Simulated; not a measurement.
Spin states of Al2 ([Al][Al]). Each multiplicity (1, 3, 5) was relaxed separately from this start (or a copy with other small noise):

```xyz
2

Al     1.2522     0.0026     0.0150
Al    -1.2522    -0.0026    -0.0150
```

Charge 0. Energies are electronic, without zero-point terms. Only these multiplicities were tried. The multiplicity alone is fixed; the spatial state is the one that the search reached.

Results with PBE/cc-pVDZ (unrestricted):

```csv
state,ΔE (kcal/mol),<S²>,point group,bonding,Hessian
broken-symmetry M_S = 0 state,3.9,1.01,D∞h,same bonds,minimum
triplet,0.0,2.01,D∞h,same bonds,minimum
quintet,37.7,6.00,D∞h,same bonds,minimum
```

- broken-symmetry M_S = 0 state: Bonds (Å): Al1–Al2 2.516.
- triplet: Bonds (Å): Al1–Al2 2.505.
- quintet: Distances (Å): Al1–Al2 2.393.

broken-symmetry M_S = 0 state: With <S²> = 1.01, this M_S = 0 solution mixes singlet and triplet and is not a pure singlet.
